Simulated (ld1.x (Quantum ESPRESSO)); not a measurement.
## Transferability test, ultrasoft potential for Np

```json
{
 "Element": "neptunium (Np)",
 "Generator": "ld1.x (Quantum ESPRESSO) 7.5",
 "Type": "ultrasoft",
 "Functional": "LDA (PZ)",
 "Relativity": "fully relativistic",
 "Frozen core": "[Xe] 4f14 5d10",
 "Valence charge": "15",
 "Reference configuration": "5f4 6s2 6p6 6d1.5 7s1.5 7p0",
 "Partial waves": "6s (bound): rcut 1.80, rcutus 1.95 bohr; 7s (bound): rcut 1.80, rcutus 1.95 bohr; 6p (bound): rcut 2.95, rcutus 3.45 bohr; 7p (bound, empty): rcut 2.95, rcutus 3.45 bohr; 6d (bound): rcut 2.15, rcutus 2.80 bohr; 6d channel at 0.55 Ry: rcut 2.15, rcutus 2.80 bohr; 5f (bound): rcut 1.70, rcutus 1.90 bohr; 5f channel at 4.5 Ry: rcut 1.70, rcutus 1.90 bohr",
 "Local potential": "all-electron potential smoothed inside 3.00 bohr (lloc = -1)",
 "Core correction": "Bessel-smoothed model core, default radius (core density twice the valence density)",
 "Augmentation charge": "PSQ, inside the norm-conserving radii"
}
```

Open shells are filled in proportion to 2j + 1 (rel_dist='average').

Energies are relative to the spin-unpolarised reference configuration 5f4 6s2 6p6 6d1.5 7s1.5 7p0; without spin polarisation the order of configurations can differ from experiment. Not all tests gave a result: test run stopped at test 5 of 7 (negative rho), 1 before it not solved. Left out of the table: 5f4 6s2 6p6 6d0 7s0 7p0 (solver errors, printed error -1167 eV). The frozen-core shift is the all-electron ΔE with the core orbitals held at their reference shape minus the fully relaxed ΔE.

Its overlap operator is not positive definite in a basis up to 400 Ry (lowest eigenvalue p3/2 -3.09, d5/2 -28.27), so the file is unfit for use: the generalised eigenproblem breaks down once the basis is large enough, and its test numbers describe a broken file.

```csv
valence configuration,charge,ΔE all-electron (eV),error AE − PS (meV),frozen-core shift (meV)
5f4 6s2 6p6 6d1 7s2 7p0,0,-1.041,-1.5,-0.1
5f4 6s2 6p6 6d1 7s1 7p0,+1,6.011,-4.3,+0.2
5f4 6s2 6p6 6d1 7s0 7p0,+2,18.566,-15,+0.1
```

A variational frozen-core shift is positive and of second order in the change. This column holds negative values, so the frozen-core run of ld1.x carries numerical noise or an error of first order here, and the column gives no more than the rough size of the effect.

The ghost test of this file was not conclusive.

Time and hardware: the calculation behind this took 5.5 s (wall time) on one thread (processor not recorded).
